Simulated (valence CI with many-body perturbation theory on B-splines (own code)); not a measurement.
# Hs57+: E2, M1 decay

Calculated by configuration interaction combined with many-body perturbation theory (CI+MBPT): five valence electrons over a frozen Dirac-Fock core [Kr] 4d10, a basis of 7 s, 7 p, 7 d, 7 f, 4 g, 2 h functions for each j, with the one-electron correlation potential Σ1 (screened to all orders), the two-electron term Σ2, the three-electron term Σ3, Breit, model QED; selected single and double excitations, second order for the rest, scaled by the run's own slope (own B-spline code, finite nucleus).

No measured spectrum was set against this ion. As an estimate, large intervals hold to a few tenths of a per cent, small ones and those within an open d or f shell to about a per cent. Among the levels kept, up to 950 cm⁻¹ of a level comes from second order outside the variational space, and about a tenth of that is noise between levels of different J, which matters for small intervals. Only levels of the ground parity were solved; by the run's estimate the other parity begins above the list, which can be wrong where configurations are misplaced. The start configuration was taken from a lighter ion of the sequence.

Lines 51 to 100 of 120 in falling wavelength, among levels below 1489800 cm⁻¹, chosen from the decays that carry over 1 % of a level's rate. Wavelengths and rates use the calculated energies. Electric multipoles are in the length gauge, E1 and E2 with the static RPA response of the core. S is in atomic units (e²a₀⁴ for E2 and M2, e²a₀⁶ for E3), for M1 in squared Bohr magnetons. Weak lines are less certain than strong ones. Lines between different terms over intervals too small for the method are left out, as are lines whose strength nearly cancels.

Levels are named by their leading jj configuration (3d3/2^4 stands for four electrons in 3d with j = 3/2), which in mixed levels can hold well under half, so a name can repeat and another be missing. Letters in brackets count levels of one name in rising energy.

```
λ vac (Å)                         Upper                       Lower  Type   A (s⁻¹)  S (a.u.)
    435.8   (4f5/2^3 4f7/2^2) J=5/2 [b]   (4f5/2^4 4f7/2) J=7/2 [b]    M1  6.99e+04  1.29e+00
    431.5  (4f5/2^3 4f7/2^2) J=11/2 [a]  (4f5/2^4 4f7/2) J=11/2 [a]    M1  1.76e+05  6.29e+00
    429.3  (4f5/2^3 4f7/2^2) J=13/2 [a]      (4f5/2^4 4f7/2) J=13/2    M1  2.68e+05  1.10e+01
    427.5  (4f5/2^3 4f7/2^2) J=11/2 [b]   (4f5/2^4 4f7/2) J=9/2 [b]    M1  1.34e+04  4.66e-01
    419.7   (4f5/2^3 4f7/2^2) J=7/2 [b]   (4f5/2^4 4f7/2) J=7/2 [b]    M1  5.84e+04  1.28e+00
    417.9  (4f5/2^3 4f7/2^2) J=13/2 [a]  (4f5/2^4 4f7/2) J=11/2 [a]    M1  1.48e+05  5.62e+00
    416.5   (4f5/2^3 4f7/2^2) J=5/2 [c]   (4f5/2^4 4f7/2) J=5/2 [b]    M1  3.60e+04  5.79e-01
    413.7   (4f5/2^3 4f7/2^2) J=9/2 [b]   (4f5/2^4 4f7/2) J=7/2 [b]    M1  8.80e+04  2.31e+00
    410.1     (4f5/2^4 4f7/2) J=7/2 [a]             (4f5/2^5) J=5/2    M1  5.30e+05  1.08e+01
    408.7  (4f5/2^3 4f7/2^2) J=11/2 [a]   (4f5/2^4 4f7/2) J=9/2 [a]    M1  2.93e+05  8.91e+00
    400.3  (4f5/2^3 4f7/2^2) J=15/2 [a]      (4f5/2^4 4f7/2) J=15/2    M1  4.16e+05  1.58e+01
    397.8   (4f5/2^3 4f7/2^2) J=9/2 [d]   (4f5/2^4 4f7/2) J=9/2 [b]    M1  1.30e+04  3.04e-01
    397.1  (4f5/2^3 4f7/2^2) J=11/2 [c]   (4f5/2^4 4f7/2) J=9/2 [b]    M1  1.09e+05  3.02e+00
    395.6     (4f5/2^4 4f7/2) J=7/2 [c]   (4f5/2^4 4f7/2) J=5/2 [a]    M1  2.93e+03  5.38e-02
    393.7   (4f5/2^3 4f7/2^2) J=9/2 [c]   (4f5/2^4 4f7/2) J=7/2 [b]    M1  1.63e+05  3.69e+00
    388.7     (4f5/2^4 4f7/2) J=5/2 [a]             (4f5/2^5) J=5/2    M1  4.55e+05  5.94e+00
    384.9   (4f5/2^3 4f7/2^2) J=3/2 [a]       (4f5/2^4 4f7/2) J=1/2    M1  3.88e+05  3.28e+00
    380.3   (4f5/2^3 4f7/2^2) J=1/2 [a]       (4f5/2^4 4f7/2) J=1/2    M1  1.07e+05  4.34e-01
    379.1  (4f5/2^3 4f7/2^2) J=13/2 [a]      (4f5/2^4 4f7/2) J=15/2    M1  4.69e+03  1.33e-01
    376.4     (4f5/2^4 4f7/2) J=3/2 [a]             (4f5/2^5) J=5/2    M1  2.77e+05  2.19e+00
    375.6     (4f5/2^4 4f7/2) J=7/2 [c]   (4f5/2^4 4f7/2) J=7/2 [a]    M1  1.70e+03  2.68e-02
    375.5   (4f5/2^3 4f7/2^2) J=5/2 [a]   (4f5/2^4 4f7/2) J=3/2 [a]    M1  2.93e+05  3.45e+00
    374.7  (4f5/2^3 4f7/2^2) J=17/2 [a]      (4f5/2^4 4f7/2) J=15/2    M1  3.32e+05  1.17e+01
    373.0  (4f5/2^3 4f7/2^2) J=15/2 [b]      (4f5/2^4 4f7/2) J=13/2    M1  2.20e+05  6.78e+00
    364.0   (4f5/2^3 4f7/2^2) J=5/2 [a]   (4f5/2^4 4f7/2) J=5/2 [a]    M1  3.99e+05  4.28e+00
    362.5   (4f5/2^3 4f7/2^2) J=9/2 [a]   (4f5/2^4 4f7/2) J=7/2 [a]    M1  8.88e+05  1.57e+01
    361.5   (4f5/2^3 4f7/2^2) J=9/2 [d]   (4f5/2^4 4f7/2) J=7/2 [b]    M1  4.74e+04  8.31e-01
    361.0   (4f5/2^3 4f7/2^2) J=7/2 [b]   (4f5/2^4 4f7/2) J=9/2 [a]    M1  2.76e+05  3.86e+00
    358.9  (4f5/2^3 4f7/2^2) J=11/2 [b]      (4f5/2^4 4f7/2) J=13/2    M1  2.43e+04  5.00e-01
    358.1  (4f5/2^3 4f7/2^2) J=13/2 [b]      (4f5/2^4 4f7/2) J=13/2    M1  5.34e+04  1.27e+00
    357.4   (4f5/2^3 4f7/2^2) J=3/2 [a]   (4f5/2^4 4f7/2) J=3/2 [a]    M1  2.27e+05  1.54e+00
    357.3   (4f5/2^3 4f7/2^2) J=9/2 [c]  (4f5/2^4 4f7/2) J=11/2 [a]    M1  6.71e+04  1.13e+00
    356.5   (4f5/2^3 4f7/2^2) J=9/2 [b]   (4f5/2^4 4f7/2) J=9/2 [a]    M1  1.47e+05  2.48e+00
    353.5   (4f5/2^3 4f7/2^2) J=1/2 [a]   (4f5/2^4 4f7/2) J=3/2 [a]    M1  6.01e+05  1.97e+00
    353.2   (4f5/2^3 4f7/2^2) J=5/2 [c]   (4f5/2^4 4f7/2) J=7/2 [b]    M1  5.93e+04  5.82e-01
    350.9  (4f5/2^3 4f7/2^2) J=11/2 [b]  (4f5/2^4 4f7/2) J=11/2 [a]    M1  1.14e+05  2.19e+00
    350.6   (4f5/2^3 4f7/2^2) J=7/2 [a]   (4f5/2^4 4f7/2) J=5/2 [a]    M1  5.22e+05  6.67e+00
    350.2  (4f5/2^3 4f7/2^2) J=13/2 [b]  (4f5/2^4 4f7/2) J=11/2 [a]    M1  1.50e+04  3.35e-01
    350.1         (4f5/2^4 4f7/2) J=1/2             (4f5/2^5) J=5/2    E2  5.68e+01  5.34e-04
    349.1  (4f5/2^3 4f7/2^2) J=13/2 [c]      (4f5/2^4 4f7/2) J=13/2    M1  3.18e+03  7.02e-02
    347.0   (4f5/2^3 4f7/2^2) J=3/2 [a]   (4f5/2^4 4f7/2) J=5/2 [a]    M1  5.78e+04  3.58e-01
    347.0   (4f5/2^3 4f7/2^2) J=5/2 [a]   (4f5/2^4 4f7/2) J=7/2 [a]    M1  3.35e+05  3.11e+00
    341.6  (4f5/2^3 4f7/2^2) J=13/2 [c]  (4f5/2^4 4f7/2) J=11/2 [a]    M1  1.26e+05  2.61e+00
    341.6   (4f5/2^3 4f7/2^2) J=9/2 [c]   (4f5/2^4 4f7/2) J=9/2 [a]    M1  1.24e+04  1.83e-01
    335.7  (4f5/2^3 4f7/2^2) J=11/2 [b]   (4f5/2^4 4f7/2) J=9/2 [a]    M1  2.00e+04  3.37e-01
    334.8   (4f5/2^3 4f7/2^2) J=7/2 [a]   (4f5/2^4 4f7/2) J=7/2 [a]    M1  1.92e+05  2.14e+00
    332.3      (4f5/2^3 4f7/2^2) J=19/2      (4f5/2^4 4f7/2) J=15/2    E2  1.43e+01  1.03e-03
    330.6   (4f5/2^3 4f7/2^2) J=9/2 [d]  (4f5/2^4 4f7/2) J=11/2 [a]    M1  1.76e+05  2.35e+00
    330.1  (4f5/2^3 4f7/2^2) J=11/2 [c]  (4f5/2^4 4f7/2) J=11/2 [a]    M1  3.30e+04  5.28e-01
    328.3   (4f5/2^3 4f7/2^2) J=5/2 [b]   (4f5/2^4 4f7/2) J=3/2 [a]    M1  1.48e+05  1.17e+00
```

Cost: the calculation behind this needed 6.2 min of wall time on one thread of Intel Xeon at 2.3 GHz. The host was shared with other jobs.
